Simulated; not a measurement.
CH3BClFO can be A, `OB(Cl)CF`, or B, `COB(F)Cl`.

Computed with an electronic-structure code on PBE0-D4/def2-TZVP structures; ΔE is electronic, products minus reactants. CBS: MP2 limit from def2 TZ/QZ plus the TZ coupled-cluster correction, frozen cores. Functionals use def2-TZVPP. Each species was taken in one conformer, which may not be the lowest.

(1) Which is lower in electronic energy at CCSD(T)/CBS, and by how much? (Best estimate.)

(2) Give E(B) − E(A) in kJ/mol with CCSD/def2-TZVPP, r2SCAN-D4, BLYP-D4, CCSD(T)/def2-TZVPP, PBE0-D4, LDA (SPW92), HF/def2-TZVPP. (Best estimate.)

(3) Does the order hold for the free energy at 298.15 K (harmonic terms from PBE0-D4)? (Estimate.)

Largest T1 diagnostic: 0.012.

## Answers

(1) Computed: B, by 150.5 kJ/mol.

(2) The program gave: CCSD/def2-TZVPP -153.0, r2SCAN-D4 -149.9, BLYP-D4 -147.6, CCSD(T)/def2-TZVPP -152.2, PBE0-D4 -145.5, LDA (SPW92) -147.1, HF/def2-TZVPP -161.7. None reverses the order clearly.

(3) The calculation gave: Yes: G(B) − G(A) = -151.2 kJ/mol, for one conformer each. Modes under 60 cm⁻¹, often nearly free rotors, make the harmonic entropy too high.

From BLYP to BHLYP (50 % exact exchange), in def2-TZVPP and without D4, E(B) − E(A) moves by −8.7 kJ/mol. At CCSD(T), def2-SVP lies −14.7 kJ/mol from the extrapolated value and def2-TZVPP −1.8 kJ/mol.

Wall-clock times of runs on species here (8 atoms): BLYP-D4/def2-TZVPP single point (2 runs), 1.6 to 2.2 s each; CCSD(T)/def2-SVP single point (2 runs), 3.9 to 4.1 s each; PBE0-D4/def2-TZVP relaxation (2 runs), 29 to 34 s each; PBE0-D4/def2-TZVP vibrational analysis (2 runs), 1.9 to 2 min each. They ran on 2 threads of Arm Neoverse V2 (where recorded). Some hosts were shared, and the program was a development build.
